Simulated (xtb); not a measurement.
xtb input (GFN1-xTB):

```bash
xtb mol.xyz --gfn 1 --sp --chrg 0 --uhf 1
```
mol.xyz:
```
16

C     -2.23665854    -1.37541813    -0.01355452
C     -1.11275419    -0.37863325    -0.00332365
C     -1.36910209     1.00391150     0.01235562
C     -0.26507323     1.80729295     0.02043885
C      1.02315905     1.35475904     0.01431880
C      1.17461929    -0.04316847    -0.00144655
C      2.53742781    -0.67525360    -0.00963672
N      0.12719191    -0.86720577    -0.00980731
H     -3.20938711    -0.88534018    -0.00727321
H     -2.16608353    -2.00930769    -0.89913763
H     -2.16464255    -2.02896240     0.85750681
H     -2.38381578     1.37892909     0.01738399
H      1.88744811     2.00535000     0.02088915
H      3.32845917     0.07349629    -0.00190801
H      2.65470541    -1.32215982     0.86146175
H      2.65326443    -1.30250511    -0.89518269
```

Output:

```
           -------------------------------------------------
          |                Calculation Setup                |
           -------------------------------------------------

           -------------------------------------------------
          |                 G F N 1 - x T B                 |
           -------------------------------------------------

        Reference                      10.1021/acs.jctc.7b00118
      * Hamiltonian:
        H0-scaling (s, p, d)           1.850000    2.250000    2.000000
        zeta-weighting                 0.000000
      * Dispersion:
        s8                             2.400000
        a1                             0.630000
        a2                             5.000000
        s9                             0.000000
      * Repulsion:
        kExp                           1.500000
        rExp                           1.000000
      * Coulomb:
        alpha                          2.000000
        third order                    atomic
        anisotropic                    false
      * Halogen bond correction:
        rad-scale                      1.300000
        damping                        0.440000

          ...................................................
          :                      SETUP                      :
          :.................................................:
          :  # basis functions                  48          :
          :  # atomic orbitals                  48          :
          :  # shells                           32          :
          :  # electrons                        41          :
          :  # halogen bonds                     0          :
          :  max. iterations                   250          :
          :  Hamiltonian                  GFN1-xTB          :
          :  restarted?                      false          :
          :  GBSA solvation                  false          :
          :  PC potential                    false          :
          :  electronic temp.          300.0000000     K    :
          :  accuracy                    1.0000000          :
          :  -> integral cutoff          0.2500000E+02      :
          :  -> integral neglect         0.1000000E-07      :
          :  -> SCF convergence          0.1000000E-05 Eh   :
          :  -> wf. convergence          0.2000000E-04 e    :
          :  Broyden damping             0.4000000          :
          :  net charge                          0          :
          :  unpaired electrons                  1          :
          ...................................................

 iter      E             dE          RMSdq      gap      omega  full diag
   1    -22.5120100 -0.225120E+02  0.901E+00    2.57       0.0  T
   2    -22.5403731 -0.283631E-01  0.542E+00    2.21       1.0  T
   3    -22.5139218  0.264513E-01  0.120E+00    2.70       1.0  T
   4    -22.5423581 -0.284362E-01  0.382E-01    2.20       1.0  T
   5    -22.5450288 -0.267071E-02  0.974E-02    2.36       1.0  T
   6    -22.5450655 -0.367696E-04  0.206E-02    2.37       1.2  T
   7    -22.5450731 -0.756663E-05  0.239E-03    2.36      10.5  T
   8    -22.5450731 -0.420699E-07  0.118E-03    2.36      21.2  T
   9    -22.5450732 -0.158796E-07  0.316E-04    2.36      79.1  T
  10    -22.5450732 -0.178648E-08  0.176E-04    2.36     142.1  T
  11    -22.5450732 -0.524707E-09  0.695E-06    2.36    3597.9  T

   *** convergence criteria satisfied after 11 iterations ***

         #    Occupation            Energy/Eh            Energy/eV
      -------------------------------------------------------------
         1        2.0000           -0.7576693             -20.6172
       ...           ...                  ...                  ...
        15        2.0000           -0.5045829             -13.7304
        16        2.0000           -0.4961882             -13.5020
        17        2.0000           -0.4760247             -12.9533
        18        2.0000           -0.4452109             -12.1148
        19        2.0000           -0.4294190             -11.6851
        20        2.0000           -0.4266052             -11.6085
        21        1.0000           -0.3500745              -9.5260 (HOMO)
        22                         -0.2632587              -7.1636 (LUMO)
        23                         -0.2609559              -7.1010
        24                         -0.1364428              -3.7128
        25                         -0.1336700              -3.6373
        26                         -0.1319068              -3.5894
       ...                                ...                  ...
        48                          0.6358663              17.3028
      -------------------------------------------------------------
                  HL-Gap            0.0868158 Eh            2.3624 eV
             Fermi-level           -0.3475032 Eh           -9.4560 eV

 SCC (total)                   0 d,  0 h,  0 min,  0.014 sec
 SCC setup                      ...        0 min,  0.000 sec (  0.716%)
 Dispersion                     ...        0 min,  0.001 sec (  7.126%)
 classical contributions        ...        0 min,  0.000 sec (  0.198%)
 integral evaluation            ...        0 min,  0.003 sec ( 24.577%)
 iterations                     ...        0 min,  0.004 sec ( 25.080%)
 molecular gradient             ...        0 min,  0.006 sec ( 40.943%)
 printout                       ...        0 min,  0.000 sec (  1.283%)

         :::::::::::::::::::::::::::::::::::::::::::::::::::::
         ::                     SUMMARY                     ::
         :::::::::::::::::::::::::::::::::::::::::::::::::::::
         :: total energy             -22.204971942405 Eh    ::
         :: gradient norm              0.021949138260 Eh/a0 ::
         :: HOMO-LUMO gap              2.362377930367 eV    ::
         ::.................................................::
         :: SCC energy               -22.545073162023 Eh    ::
         :: -> electrostatic           0.017000302033 Eh    ::
         :: repulsion energy           0.346983627884 Eh    ::
         :: dispersion energy         -0.006882408265 Eh    ::
         :: halogen bond corr.         0.000000000000 Eh    ::
         :: add. restraining           0.000000000000 Eh    ::
         :: total charge              -0.000000000000 e     ::
         :::::::::::::::::::::::::::::::::::::::::::::::::::::

           -------------------------------------------------
          |                Property Printout                |
           -------------------------------------------------

    * Orbital Energies and Occupations

         #    Occupation            Energy/Eh            Energy/eV
      -------------------------------------------------------------
         1        2.0000           -0.7576693             -20.6172
       ...           ...                  ...                  ...
         9        2.0000           -0.5578671             -15.1803
        10        2.0000           -0.5480725             -14.9138
        11        2.0000           -0.5340780             -14.5330
        12        2.0000           -0.5340719             -14.5328
        13        2.0000           -0.5169673             -14.0674
        14        2.0000           -0.5165820             -14.0569
        15        2.0000           -0.5045829             -13.7304
        16        2.0000           -0.4961882             -13.5020
        17        2.0000           -0.4760247             -12.9533
        18        2.0000           -0.4452109             -12.1148
        19        2.0000           -0.4294190             -11.6851
        20        2.0000           -0.4266052             -11.6085
        21        1.0000           -0.3500745              -9.5260 (HOMO)
        22                         -0.2632587              -7.1636 (LUMO)
        23                         -0.2609559              -7.1010
        24                         -0.1364428              -3.7128
        25                         -0.1336700              -3.6373
        26                         -0.1319068              -3.5894
        27                         -0.0991956              -2.6993
        28                         -0.0940685              -2.5597
        29                         -0.0659413              -1.7944
        30                         -0.0649082              -1.7662
        31                         -0.0566243              -1.5408
        32                         -0.0541703              -1.4740
       ...                                ...                  ...
        48                          0.6358663              17.3028
      -------------------------------------------------------------
                  HL-Gap            0.0868158 Eh            2.3624 eV
             Fermi-level           -0.3475032 Eh           -9.4560 eV

  Mulliken/CM5 charges         n(s)   n(p)   n(d)
     1C    -0.09508 -0.23376   1.010  3.085  0.000
     2C     0.18547  0.24763   1.062  2.752  0.000
     3C    -0.05145 -0.09639   1.064  2.988  0.000
     4C    -0.06158 -0.06589   1.206  2.855  0.000
     5C    -0.05145 -0.09639   1.064  2.988  0.000
     6C     0.18547  0.24763   1.062  2.752  0.000
     7C    -0.09508 -0.23376   1.010  3.085  0.000
     8N    -0.34616 -0.53557   1.534  3.813  0.000
     9H     0.03299  0.08594   0.967  0.000  0.000
    10H     0.04839  0.10260   0.952  0.000  0.000
    11H     0.04839  0.10260   0.952  0.000  0.000
    12H     0.03516  0.09211   0.965  0.000  0.000
    13H     0.03516  0.09211   0.965  0.000  0.000
    14H     0.03299  0.08594   0.967  0.000  0.000
    15H     0.04839  0.10260   0.952  0.000  0.000
    16H     0.04839  0.10260   0.952  0.000  0.000

Wiberg/Mayer (AO) data.
largest (>0.10) Wiberg bond orders for each atom

 ---------------------------------------------------------------------------
     #   Z sym  total        # sym  WBO       # sym  WBO       # sym  WBO
 ---------------------------------------------------------------------------
     1   6 C    3.996 --     2 C    1.012     9 H    0.988    10 H    0.971
                            11 H    0.971
     2   6 C    3.957 --     8 N    1.404     3 C    1.345     1 C    1.012
                             5 C    0.110
     3   6 C    3.990 --     4 C    1.504     2 C    1.345    12 H    0.964
                             6 C    0.110
     4   6 C    3.378 --     5 C    1.504     3 C    1.504     8 N    0.179
     5   6 C    3.990 --     4 C    1.504     6 C    1.345    13 H    0.964
                             2 C    0.110
     6   6 C    3.957 --     8 N    1.404     5 C    1.345     7 C    1.012
                             3 C    0.110
     7   6 C    3.996 --     6 C    1.012    14 H    0.988    15 H    0.971
                            16 H    0.971
     8   7 N    3.104 --     2 C    1.404     6 C    1.404     4 C    0.179
     9   1 H    1.004 --     1 C    0.988
    10   1 H    1.007 --     1 C    0.971
    11   1 H    1.007 --     1 C    0.971
    12   1 H    1.010 --     3 C    0.964
    13   1 H    1.010 --     5 C    0.964
    14   1 H    1.004 --     7 C    0.988
    15   1 H    1.007 --     7 C    0.971
    16   1 H    1.007 --     7 C    0.971
 ---------------------------------------------------------------------------

Topologies differ in total number of bonds
Writing topology from bond orders to xtbtopo.mol

 dipole moment from electron density (au)
     X       Y       Z
   0.0097  -0.0658  -0.0007  total (Debye):    0.169

           -------------------------------------------------
          | TOTAL ENERGY              -22.204971942405 Eh   |
          | GRADIENT NORM               0.021949138260 Eh/α |
          | HOMO-LUMO GAP               2.362377930367 eV   |
           -------------------------------------------------

------------------------------------------------------------------------
Note: The following floating-point exceptions are signalling: IEEE_DENORMAL
normal termination of xtb
------------------------------------------------------------------------
 total:
 SCF:
```
